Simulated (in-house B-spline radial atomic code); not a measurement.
Successive ionisation energies of lawrencium; each step leads to the configuration of the next row (after the last: bare). Dirac energy differences include first-order Breit, QED and recoil terms. NIST's values go from ground level to ground level; the uncertainty of those that are theory runs from under 0.1 % in few-electron ions to several per cent in heavy many-electron ones. Computed with a B-spline radial code for spherical atoms: Dirac-Hartree-Fock, average of the configuration, finite nuclei.

| ion | configuration | ionisation energy (eV) | tabulated value (eV) | tabulated kind | computed minus tabulated (eV) | highest orbital | largest mean radius (bohr) |
| --- | --- | --- | --- | --- | --- | --- | --- |
| Lr93+ | [He] 2s2 2p6 | 34700.4 | 32400 | tabulated theory | 2300 | 2p3/2 | 0.04821 |
| Lr94+ | [He] 2s2 2p5 | 35240.6 | 32900 | tabulated theory | 2341 | 2p3/2 | 0.047963 |
| Lr95+ | [He] 2s2 2p4 | 35785.0 | 33400 | tabulated theory | 2385 | 2p3/2 | 0.047717 |
| Lr96+ | [He] 2s2 2p3 | 36333.5 | 33900 | tabulated theory | 2433 | 2p3/2 | 0.047475 |
| Lr97+ | [He] 2s2 2p2 | 36886.2 | 41600 | tabulated theory | -4714 | 2p3/2 | 0.047234 |
| Lr98+ | [He] 2s2 2p1 | ? | ? | tabulated theory | ? | ? | ? |
| Lr99+ | [He] 2s2 | ? | ? | tabulated theory | ? | ? | ? |
| Lr100+ | [He] 2s1 | 43718.1 | 43759 | tabulated theory | -41 | 2s1/2 | 0.045346 |
| Lr101+ | 1s2 | ? | ? | tabulated theory | ? | ? | ? |
| Lr102+ | 1s1 | 172922.6 | 172928 | tabulated theory | -5 | 1s1/2 | 0.011312 |

(1) Fill in the row of Lr98+.

(2) Fill in the row of Lr99+.

(3) Fill in the row of Lr101+.

(4) Where is the largest jump?

Where a p, d or f electron is removed, the computed value is a mean over both j, so it misses the tabulated one by a part of the spin-orbit splitting; averaging over terms and missing correlation add to the gap, relatively most at low charge.

## Answers

(1) ionisation energy (eV): 37443.1; tabulated value (eV): 42300; computed minus tabulated (eV): -4857; highest orbital: 2p3/2; largest mean radius (bohr): 0.046996.

(2) ionisation energy (eV): 43158.5; tabulated value (eV): 43200; computed minus tabulated (eV): -41; highest orbital: 2s1/2; largest mean radius (bohr): 0.04551.

(3) ionisation energy (eV): 170111.2; tabulated value (eV): 170116; computed minus tabulated (eV): -5; highest orbital: 1s1/2; largest mean radius (bohr): 0.011372.

(4) From Lr100+ to Lr101+, by a factor of 3.89 (43718 to 170110 eV); the highest orbital goes from 2s1/2 to 1s1/2.

Timing: 10 timed runs behind this took 0.1 to 0.44 s of wall time each (median 0.3 s), on one thread (processor not recorded).
